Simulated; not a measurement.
Consider the ligand exchange at the Si–C bond: `O[SiH](O)C[SiH](O)Cl` + `N[SiH](O)Cl` → `O[SiH](O)N[SiH](O)Cl` + `C[SiH](O)Cl`.

Program: an electronic-structure code. Geometries: PBE0-D4/def2-TZVP. ΔE: electronic, gas phase. CCSD(T)/CBS adds triple-zeta CCSD(T) − MP2 to the extrapolated MP2 energy (def2 sets, frozen cores). DFT in def2-TZVPP. Each species was taken in one conformer, which may not be the lowest.

Problem. Is it downhill or uphill in electronic energy at CCSD(T)/CBS, and by how much? (Best estimate.)

Solution. The calculation gave: Downhill: ΔE = -49.5 kJ/mol.

Problem. What do these levels give: B2PLYP, PBE0, HF/def2-TZVPP, MP2/def2-TZVPP, HF/CBS(def2), MP2/CBS(def2)? (An estimate is asked.)

Solution. Computed: B2PLYP -53.7, PBE0 -47.2, HF/def2-TZVPP -67.9, MP2/def2-TZVPP -49.6, HF/CBS(def2) -69.2, MP2/CBS(def2) -48.7 kJ/mol.

Largest T1 diagnostic among the species: 0.011.

The D4 term adds +4.9 kJ/mol with B3LYP and +2.6 kJ/mol with PBE0; it sums over pairs of atoms, weighted by their polarisabilities, and B3LYP, whose exchange is more repulsive, gets the larger term. From PBE to PBE0 (25 % exact exchange), in def2-TZVPP and without D4, ΔE moves by −3.2 kJ/mol. In def2-TZVPP, CCSD(T) changes the Hartree–Fock value by +17.5 kJ/mol (the triples alone add +2.7 kJ/mol) and MP2 changes it by +18.3 kJ/mol.

B3LYP here is the variant with VWN-RPA as its local correlation; programs differ in this.

Wall times of runs on species here (8 to 14 atoms): PBE0-D4/def2-TZVPP single point (4 runs), 2.1 to 9.5 s each on 2 threads, plus one NVIDIA H100 GPU for 2 of the runs; PBE0-D4/def2-TZVP vibrational analysis (2 runs), 2.2 to 2.5 min each on 2 threads. The processor was AMD EPYC 7R13 (where recorded). Some hosts and some GPUs were shared, so the times are rough. The program was a development build.
